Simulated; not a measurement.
Reactions of `CBC(C)=S`.

Program: an electronic-structure code. Geometries: PBE0-D4/def2-TZVP. ΔE: electronic, gas phase. CCSD(T)/CBS adds triple-zeta CCSD(T) − MP2 to the extrapolated MP2 energy (def2 sets, frozen cores). This one scheme is used for every species. DFT in def2-TZVPP. Triplets are unrestricted, without spin–orbit coupling. For Ti outer-core shells are correlated without core-valence functions, which leaves a few kJ/mol of doubt a bond. Scalar relativity is left out up to krypton. One conformer a species, not always the lowest. Close contacts that the SMILES don't draw, and that count in the energies: S···B 2.24 Å in `CBC(C)=S`; S···B 2.13 Å in `BC(C)=S`.

| reaction | HF/CBS(def2) (kJ/mol) | B2PLYP (kJ/mol) | CCSD(T)/CBS(def2) (kJ/mol) |
| --- | --- | --- | --- |
| `CBC(C)=S` + `[OH][Ti]([F])([SH])[Cl]` → `C[O][Ti]([F])([SH])[Cl]` + `BC(C)=S` | 68 | 67 | 74 |
| `CBC(C)=S` + `CO[SiH](O)F` → `CO[SiH](F)OC` + `CBC=S` | 71 | 87 | 89 |
| `CBC(C)=S` + NH₃ → `CBN` + `CC=S` | -138 | -113 | -108 |
| `CBC(C)=S` + `N=CO` → `C/N=C/O` + `CBC=S` | 48 | 56 | 58 |
| `CBC(C)=S` → `CB(C)C=S` | -33 | -16 | -18 |
| `CBC(C)=S` → `SC1CBC1` | 53 | 76 | 62 |
| `CBC(C)=S` + H₂O → `CBO` + `CC=S` | -152 | -122 | -112 |
| `CBC(C)=S` + `BS` → `BSBC` + `CC=S` | -64 | -38 | -40 |
| `CBC(C)=S` → `BC(C)=S` + `[CH2]` (triplet) | 332 | 467 | 477 |
| `CBC(C)=S` + H₂ → `BC(C)=S` + CH₄ | -43 | -32 | -26 |

Largest T1 diagnostic: 0.025, for `[OH][Ti]([F])([SH])[Cl]`, so its coupled-cluster energy is less sure.

Wall-clock times of runs on species here (2 to 13 atoms): PBE0-D4/def2-TZVPP single point (21 runs), 0.05 to 7.5 s each on 2 to 4 threads, plus one NVIDIA H100 GPU for 2 of the runs; PBE0-D4/def2-TZVP vibrational analysis (15 runs), 0.15 s to 2.1 min each on 2 to 4 threads. They ran on various AMD EPYC, Arm Neoverse and Intel Xeon processors (where recorded). Some hosts and some GPUs were shared, so the times are rough. The program was a development build.
